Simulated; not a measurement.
The nuclear charge of neutral neptunium is varied continuously with 93 electrons held in [Rn] 5f4 6d1 7s2. Calculated with a radial shooting solver on a logarithmic mesh with Libxc functionals: scalar-relativistic Kohn-Sham, LDA (Slater exchange, Perdew-Wang correlation), spin-polarised, spherical densities, finite nucleus; open shells are filled with parallel spins first (spin-orbit coupling, left out, can overturn this in heavy ions); Fermi nuclear charge, rms radius 5.7436 fm. By the Hellmann-Feynman theorem dE/dZ = E(electron-nucleus)/Z, the electronic potential at the nucleus (averaged over a nucleus of fixed radius). The scalar-relativistic energy here is not variational (the density holds large components alone), so the two differ by a part that grows with Z.

| Z | E (hartree) | E(electron-nucleus)/Z (hartree) | HOMO | e(HOMO) (eV) | <r> HOMO (bohr) |
|---|---|---|---|---|---|
| 92.75 | -28536.2782 | -779.627 | 6d | -1.208 | 3.372 |
| 93 | -28734.1906 | -783.197 | 6d | -2.776 | 3.131 |
| 93.25 | -28933.0247 | -786.772 | 6d | -4.520 | 2.954 |
| 93.5 | -29132.7825 | -790.355 | 6d | -6.413 | 2.814 |
| 93.75 | -29333.4663 | -793.946 | 6d | -8.439 | 2.698 |
| 94 | -29535.0784 | -797.546 | 6d | -10.585 | 2.599 |

The central difference of E at Z = 93 is -793.493 hartree, to compare with the third column; the second derivative is -14.7 hartree.

Cost: 6 timed runs behind this needed 0.43 to 0.45 s of wall time each (median 0.44 s), on one thread (processor not recorded).
